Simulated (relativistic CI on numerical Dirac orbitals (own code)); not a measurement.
**What each ingredient does to the levels of Th5+**

Base calculation: Dirac-Coulomb-Breit CI, KLI orbitals optimised for each configuration, a model potential for QED, valence Slater integrals scaled by 0.85, P86 correlation energy added to each configuration.

Configurations in the expansion (outside the closed core [Xe] 4f14 5d10): 6s²6p⁵, 6s²6p⁴6d, 6s6p⁶, 6s²6p⁴5f, 6s²6p⁴6f, 6s²6p⁴7s, 6s6p⁵6d, 6s²6p³5f6d, 6s²6p⁴7p, 6s6p⁵6f, 6s6p⁵5f, 6s²6p⁴7d, 6s²6p⁴8s, 6s6p⁴5f², 6s²6p⁴8p, 6s²6p³5f7s, 6s²6p⁴5g, 6s²6p³5f5g, 6s²6p⁴7f, 6s²6p⁴8d, 6p⁶5f, 6s²6p⁴9s, 6p⁶7s, 6s²6p³6d6f, 6s6p⁵7s, 6s²6p⁴9p, 6s6p⁴6d7s, 6s²6p³6d², 6s²6p²6d³, 6s²6p²5f6d², 6s²6p²6d²6f, 6s²6p²6d²7s, 6s6p³6d³, 6p⁵5f², 6p⁴5f²6d, 6p⁴5f³, 6p⁴5f²6f, 6p⁴5f²7s. Double excitations out of closed p, d and f shells are left out; levels of such configurations are missing from the list, as are those of other unlisted configurations, and high levels can miss mixing partners. These lack a partner that the ground configuration has and come out too high: 6s²6p⁴7p, 6s6p⁵6f, 6s6p⁵5f, 6s²6p⁴7d, 6s²6p⁴8s.

The lowest level and the first level of each name with at least 55 % of one term (blank where a level has no safe partner in the second run):

| Level | Base (cm⁻¹) | Shift (cm⁻¹) |
| --- | --- | --- |
| 6s²6p⁵ ²P°3/2 | 0.0 | 0.0 |
| 6s²6p⁵ ²P°1/2 | 69447.6 | +2.8 |
| 6s²6p⁴5f ⁴F°7/2 | 135508.3 | +955.8 |
| 6s²6p⁴5f ⁴D°1/2 | 142465.0 | +942.4 |
| 6s²6p⁴5f ²G°9/2 | 142538.1 | +953.3 |
| 6s²6p⁴5f ⁴G°11/2 | 143206.9 | +958.8 |
| 6s²6p⁴6d ⁴F9/2 | 186024.1 | -2455.7 |
| 6s²6p⁴6d ²F7/2 | 186414.3 | -2454.6 |
| 6s²6p⁴5f ⁴F°3/2 | 197528.4 | +946.4 |
| 6s²6p⁴5f ²H°9/2 | 210651.1 | +941.2 |
| 6s²6p⁴5f ²D°5/2 | 213499.6 | +939.0 |
| 6s²6p⁴5f ²P°1/2 | 213663.9 | +931.8 |
| 6s²6p⁴5f ²H°11/2 | 214769.7 | +946.2 |
| 6s²6p⁴7s ⁴P5/2 | 224417.1 | -5222.3 |

At this charge configurations can still be misplaced by up to about 7 % of their energy. Levels and lines within the n = 5 or 6 shells can be off by up to 10 % or somewhat more, and those that change n by about 2 %, since core polarisation is missing. Levels that differ in their count of f electrons can be misplaced by several ten thousand cm⁻¹, since the correlation energy of f electrons is missing or only estimated; rates across such gaps can be off by orders of magnitude.

One thing was changed in a second run, which moved the levels as shown. Which?
A. Breit term removed
B. QED terms removed
C. self-excluded LDA correlation estimate
D. configuration mixing switched off
E. no correlation estimate

E. No correlation estimate. A correlation estimate moves all levels of a configuration together before mixing; mixed levels move by a weighted share.

LS names give the leading component of a level, which can be under half, so a name can repeat, a term be missing and a line seem to break the LS rules.

Two timed runs behind this took 11 s of wall time each, on one thread of Intel Xeon 6975P-C (Granite Rapids). The hosts were shared, so the times are rough.
